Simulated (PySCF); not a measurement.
Cartesian coordinates in Å; atom numbers follow the order of the lines, from 1:
```xyz
20

C    -2.4637   -0.1400    0.8850
C    -2.2469   -0.0160   -0.6197
Si   -0.4348    0.0701   -1.1393
O     0.3403   -1.2751   -0.6255
C     1.6840   -1.1975   -0.2319
C     1.9408   -0.0019    0.6790
C     1.6132    1.3020   -0.0405
O     0.2659    1.3627   -0.4238
H    -2.0379    0.7183    1.3998
H    -1.9866   -1.0415    1.2626
H    -3.5263   -0.1895    1.1188
H    -2.7090   -0.8619   -1.1250
H    -2.7511    0.8755   -0.9879
H    -0.2500    0.1857   -2.5923
H     1.9182   -2.1325    0.2876
H     2.3186   -1.1246   -1.1246
H     1.2944   -0.0872    1.5542
H     2.9827    0.0035    0.9982
H     2.2469    1.4015   -0.9313
H     1.7964    2.1590    0.6158
```

PySCF 2.14.0 with density-fitted response routines calculation with geometry: GFN2-xTB and PBE0/pcSseg-1 with gauge-including orbitals; averaged over atoms made equivalent by symmetry, fast rotation or ring inversion, no solvent model, single conformer, relativity neglected.

Problem. Predict the 2D correlation tables (HSQC, COSY, HMBC).

Solution. 

HSQC (one-bond C–H):
```csv
δH,δC
4.42 (H15/H20),67.3 (C5/C7)
4.19 (H16/H19),67.3 (C5/C7)
2.20 (H17),36.7 (C6)
1.28 (H18),36.7 (C6)
1.09 (H9/H10/H11),7.0 (C1)
0.40 (H12/H13),10.4 (C2)
```

COSY cross peaks (H two or three bonds apart, from the bond graph; peaks can be absent where the dihedral angle is near 90°):
```csv
δH,δH
5.07 (H14),0.40 (H12/H13)
4.42 (H15/H20),4.19 (H16/H19)
4.42 (H15/H20),2.20 (H17)
4.42 (H15/H20),1.28 (H18)
4.19 (H16/H19),2.20 (H17)
4.19 (H16/H19),1.28 (H18)
2.20 (H17),1.28 (H18)
1.09 (H9/H10/H11),0.40 (H12/H13)
```

HMBC (two and three bonds, from the bond graph):
```csv
δH,δC
5.07 (H14),"67.3 (C5/C7), 10.4 (C2), 7.0 (C1)"
4.42 (H15/H20),"67.3 (C5/C7), 36.7 (C6)"
4.19 (H16/H19),"67.3 (C5/C7), 36.7 (C6)"
2.20 (H17),67.3 (C5/C7)
1.28 (H18),67.3 (C5/C7)
1.09 (H9/H10/H11),10.4 (C2)
0.40 (H12/H13),7.0 (C1)
```

Shifts are taken against calculated references (same method and geometry level): ¹H, ¹³C vs TMS.

Shifts are as computed. Against solution values, carbons near 30 ppm lie about +3 ppm off and those near 130 ppm about +5 ppm. Of 1211 compounds with measured shifts, 218 miss one by over three times the rms of a fit or turn the order of signals round; such compounds aren't used in these exercises.

The PBE0/pcSseg-1 NMR shielding run behind this (20 atoms in its input) needed 62 s on one thread of Arm Neoverse N1, with a peak memory of 0.92 GiB. The host was shared, so the time is rough.
